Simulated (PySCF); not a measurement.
# ThCl: frontier orbitals

B3LYP at R = 2.520 Å; PySCF, spin-free X2C with a Gaussian nucleus, basis sets Th ANO-RCC-VDZP, Cl ANO-RCC-VDZP. State: doublet, about 0.2 electrons in the 5f shell (Mulliken). Only the outer orbitals are listed, counted within each symmetry.

| spin | orbital | occ. | ε (eV) | on Th (%) | main shells (%) |
| --- | --- | --- | --- | --- | --- |
| α | 19σ | 1 | -21.58 | 16 | 84 Cl s, 12 Th p |
| α | 20σ | 1 | -9.96 | 17 | 82 Cl p, 10 Th d |
| α | 11π | 1 | -9.31 | 10 | 90 Cl p |
| α | 11π | 1 | -9.31 | 10 | 90 Cl p |
| α | 21σ | 1 | -4.84 | 100 | 82 Th s, 16 Th d |
| α | 5δ | 1 | -4.28 | 100 | 100 Th d |
| α | 5δ | 0 | -2.29 | 100 | 100 Th d |
| α | 12π | 0 | -2.25 | 95 | 85 Th d |
| α | 12π | 0 | -2.25 | 95 | 85 Th d |
| β | 19σ | 1 | -21.58 | 16 | 84 Cl s, 13 Th p |
| β | 20σ | 1 | -9.96 | 17 | 82 Cl p, 10 Th d |
| β | 11π | 1 | -9.31 | 10 | 90 Cl p |
| β | 11π | 1 | -9.31 | 10 | 90 Cl p |
| β | 21σ | 1 | -4.40 | 100 | 88 Th s |
| β | 5δ | 0 | -2.14 | 100 | 100 Th d |
| β | 12π | 0 | -2.08 | 95 | 84 Th d, 8 Th p |
| β | 12π | 0 | -2.08 | 95 | 84 Th d, 8 Th p |

Problem. Which are the highest filled and the lowest empty level, where do they sit, and how wide is the gap?

Solution. Highest filled α 5δ at -4.28 eV (in %: 100 Th d); lowest empty α 5δ at -2.29 eV (in %: 100 Th d); the gap at B3LYP is 1.99 eV. Both belong to one degenerate shell, split only by its one-sided filling, so this is no excitation gap.

* bond order (Mayer): 1.35
* ⟨S²⟩: 0.777
* charge on Th (Mulliken, basis-dependent): 0.22
* charge on Th (Löwdin, basis-dependent): -0.28
* dipole moment (positive dipole means Th(−)Cl(+)): -2.39 D
* polarisability along the bond: 132.7 bohr³
* polarisability across the bond: 132.2 bohr³

Spin–orbit coupling is left out, which matters for elements this heavy, above all for dissociation energies. The state is the lowest single determinant that the PBE0 search found; with open d or f shells the true ground state can be another one.
